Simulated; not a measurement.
Intended: H$_{2}$MoO$_{4}$, charge +1, doublet, at a GFN2-xTB geometry (such geometries of metal compounds can be far from the true shape) (the multiplicity is a formal guess) (all electrons, no relativity), CAM-B3LYP/3-21G.

Input for the program:
Input:
```yaml
crystal:
  periodic: [false, false, false]
  atoms:
    - {symbol: Mo, position_ang: [0.02200541, 0.00039850, 0.00270711]}
    - {symbol: O, position_ang: [1.14949341, 0.77607800, -0.94994252]}
    - {symbol: O, position_ang: [0.91200316, -0.73874567, 1.20354810]}
    - {symbol: O, position_ang: [-0.79524659, -1.18535165, -0.92150949]}
    - {symbol: H, position_ang: [-1.18774506, -1.89469755, -1.46376796]}
    - {symbol: O, position_ang: [-1.03658332, 1.15217843, 0.69615754]}
    - {symbol: H, position_ang: [-1.57381537, 1.84468753, 1.12404044]}
basis:
  gaussian:
    orbitals: 3-21G.json
hamiltonian:
  xc: cam_b3lyp
total_charge: 1
magnetization: {spin_polarized: true, initial_magnetization: 3}
```
The basis file holds 3-21G in the JSON format of the Basis Set Exchange.

It wrote (shortened):

```
Functional definition: CAM-B3LYP
855 factors; integrals over basis functions are off by at most 7.9e-4 eV
263 factors; integrals over basis functions are off by at most 2.9e-4 eV
mean field evaluation 1: about -115884.0176 eV, gradient 5.7e1 eV
mean field evaluation 2: about -115870.4461 eV, gradient 8.6e1 eV
mean field evaluation 4: about -115893.9702 eV, gradient 2.0e0 eV
mean field evaluation 8: about -115894.1002 eV, gradient 4.8e-1 eV
mean field evaluation 16: about -115894.1427 eV, gradient 1.4e-2 eV
mean field evaluation 32: about -115894.5233 eV, gradient 1.2e-1 eV
mean field evaluation 64: about -115894.5279 eV, gradient 8.9e-5 eV
mean field evaluation 96: about -115894.1437 eV, gradient 1.5e-1 eV
mean field evaluation 128: about -115894.5278 eV, gradient 1.5e-2 eV
mean field evaluation 160: about -115894.5278 eV, gradient 9.6e-3 eV
mean field evaluation 192: about -115894.4305 eV, gradient 6.8e-1 eV
mean field -115894.52785931 eV, -4259.0453426974 hartree, gradient 8.3e-6 eV, S^2 3.771097; 7 other end points of the search recorded, 0 dependent functions left out
reference -115894.52802670 eV, -4259.0453488485 hartree; 39, 36 occupied and 40, 43 virtual orbitals, 855 factors
Total energy: -115894.52802670 eV, -4259.0453488485 hartree
```

**Question.** Find the mistake and give the fix.

**Answer.** 3 unpaired electrons were typed, another state of the same parity. The run ends without an error, but with the wrong result: -4259.04535 Eh against -4259.22036 Eh for the correct input (109.8 kcal/mol). Signs: <S^2> 3.77 in place of 0.83. Mend: 1.
```diff
 total_charge: 1
-magnetization: {spin_polarized: true, initial_magnetization: 3}
+magnetization: {spin_polarized: true, initial_magnetization: 1}
```
